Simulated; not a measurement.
```xyz
14

B    -1.042   -1.755    0.069
C    -0.794   -0.351    0.656
C    -0.911   -0.200    1.987
Si   -0.290    1.083   -0.436
Si    1.842    0.707   -1.329
H    -1.402   -2.636    0.798
H    -0.882   -1.991   -1.095
H    -1.186   -1.039    2.623
H    -0.739    0.747    2.497
H    -0.285    2.349    0.352
H    -1.261    1.231   -1.557
H     2.849    0.653   -0.234
H     1.875   -0.590   -2.059
H     2.226    1.793   -2.272
```

Total charge 0; spin multiplicity 1.

**Question.** List the PBE0/def2-TZVPP orbital energies in eV. (Estimate.)

**Answer.** Computed: Occupied: -1802.43, -1802.37, -279.21, -278.18, -184.66, -144.79, -144.75, -99.44, -99.44, -99.43, -99.39, -99.39, -99.39, -21.91, -16.96, -15.54, -14.44, -13.47, -12.44, -11.19, -10.12, -9.83, -9.48, -9.36, -9.09, -8.52, -7.83. Lowest empty: -2.33, 0.02, 0.30, 0.45, 0.98, 1.20, 1.52, 1.87.
